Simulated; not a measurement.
All-electron atom: Al in [He] 2s2 2p5.5 3s2 3p1 4p0.5 (fractional occupations, a model configuration).

All-electron calculation, scalar-relativistic Kohn-Sham, BLYP, spin-polarised, spherical densities, point nucleus; open shells are filled with parallel spins first. Program: a radial shooting solver on a logarithmic mesh with Libxc functionals.

Energy parts (hartree):
part                      energy
total                 -241.47202
kinetic                241.95307
electron-nucleus      -573.41847
Hartree                108.16139
exchange-correlation   -18.16801

Orbitals (lengths in bohr, moments of r in powers of bohr):
\begin{tabular}{lrrr}
orbital & occ. & eigenvalue (hartree) & <1/r> \\ \hline
1s up & 1 & -56.15891 & 12.63 \\
1s down & 1 & -56.13066 & 12.64 \\
2s up & 1 & -4.40452 & 2.376 \\
2s down & 1 & -4.35116 & 2.367 \\
2p up & 3 & -3.01057 & 2.259 \\
2p down & 2.5 & -2.95223 & 2.249 \\
3s up & 1 & -0.42164 & 0.5886 \\
3s down & 1 & -0.38958 & 0.5868 \\
3p up & 1 & -0.20243 & 0.4686 \\
4p up & 0.5 & -0.02525 & 0.1080 \\
\end{tabular}

The highest occupied level is 4p up at -0.687 eV. Spin moment in Bohr magnetons: 2. The density falls to 0.001 e/bohr^3 at r = 4.26 bohr. Summed over all electrons, <r^2> = 98.75 bohr^2, which gives a Langevin (diamagnetic) susceptibility term of -78.2 x 10^-6 cm^3/mol.

Empty levels of this run are not shown, since the potential may be unsettled where no density lies.

Time and hardware: the calculation behind this needed 0.42 s of wall time on one thread (processor not recorded).
